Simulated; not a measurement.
In4+, configuration [Kr] 4d9. All-electron calculation, Dirac Kohn-Sham, OLYP, spin-unpolarised, spherical densities, point nucleus; open shells fill j = l - 1/2 first. Program: a radial shooting solver on a logarithmic mesh with Libxc functionals.

Normalised radial functions P(r) = r R(r) (large component), r in bohr:

```
   r/bohr * 4s1/2 (the largest magnitude, 1.28, reaches the edge; | marks zero)
 0.004274                             |   *
 0.005566                             |   *
  0.00719                             |    *
 0.009362                             |     *
  0.01209                             |     *
  0.01575                             |     *
   0.0205                             |    *
  0.02649                             |   *
  0.03449                             |*
  0.04455                          *  |
  0.05801                      *      |
  0.07494                    *        |
  0.09758                    *        |
   0.1271                        *    |
   0.1641                             |  *
   0.2137                             |           *
   0.2761                             |              *
   0.3595                             |       *
   0.4643                      *      |
   0.6046       *                     |
   0.7873  *                          |
    1.017        *                    |
    1.324                 *           |
    1.711                         *   |
    2.228                            *|
    2.877                             *
    3.747                             *
```

4s1/2: eigenvalue -168.10 eV, 3 radial nodes at r = 0.0372, 0.149, 0.414 bohr, <r> = 0.843 bohr, 90 % of the charge inside 1.22 bohr.

Run time: the run behind this took 0.15 s (wall time) on one thread of Arm Neoverse N1. The host was shared with other jobs.
